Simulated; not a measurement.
The first iterations of a band of C2H7NSiZn (12 atoms, charge 0, multiplicity 1).

The calculation used RKS PBE0-D4/def2-SVP.

```json
{"movable images": "5", "climbing image": "yes", "spring": "5.0 eV/Å²", "optimiser": "quadratic models (default)", "start path": "through a guess of the saddle point", "force threshold": "0.05 eV/Å", "iteration limit": "60", "end points": "relaxed"}
```

Initial state:

```xyz
12
Properties=species:S:1:pos:R:3
C -0.856 0.798 1.044
C -0.135 -0.157 0.420
N 0.722 -1.031 1.058
Si -0.387 -0.438 -1.428
Zn 1.922 2.119 -0.453
H -1.564 1.419 0.492
H -0.775 0.973 2.124
H 1.514 -1.369 0.524
H 0.959 -0.817 2.021
H 0.943 -0.691 -2.067
H -1.251 -1.634 -1.671
H -1.013 0.773 -2.030
```

Final state:

```xyz
12
Properties=species:S:1:pos:R:3
C -0.342 0.441 1.373
C 0.260 -0.594 0.466
N 1.081 -1.441 0.951
Si -0.243 -0.542 -1.377
Zn 0.519 3.605 -0.804
H -0.113 1.456 1.003
H -1.441 0.353 1.392
H 1.416 -2.085 0.226
H 0.055 0.322 2.391
H 0.438 -1.669 -2.083
H -1.726 -0.667 -1.526
H 0.173 0.765 -1.978
```

| iteration | highest image above the first end (eV) | largest band force component (eV/Å) |
| --- | --- | --- |
| 1 | 25.709 | 63.501 |
| 2 | 10.755 | 21.049 |
| 3 | 6.505 | 14.590 |
| 4 | 4.271 | 8.339 |
| 5 | 2.818 | 5.826 |
| 6 | 2.031 | 3.147 |
| 7 | 2.116 | 2.468 |
| 8 | 1.831 | 4.377 |
| 9 | 1.450 | 1.704 |
| 10 | 1.132 | 1.026 |

Question: Does the band converge within its limit, and where does its top end?

Answer: It converged. It ended after 31 iterations with the highest image 2.785 eV above the first end. A structure lower than the last end lies on the path between it and the top, so the climb from that side starts below the end, which may itself be a saddle point or a shallow side well. Neighbouring images differ by up to 2.7 eV, so the band resolves the path poorly. A vibrational analysis at the climbing image gives one clearly imaginary mode, 1969i cm⁻¹, and a faint second one (24i cm⁻¹) that may be numerical noise or a soft torsion: probably a first-order saddle point. The orbitals stay closed-shell, which can raise the energy where a bond breaks towards radicals; this wasn't checked here.

The run took 9.9 min on 2 threads of AMD EPYC 7B13 (Zen 3), with other jobs on the host, peak memory 0.35 GiB.
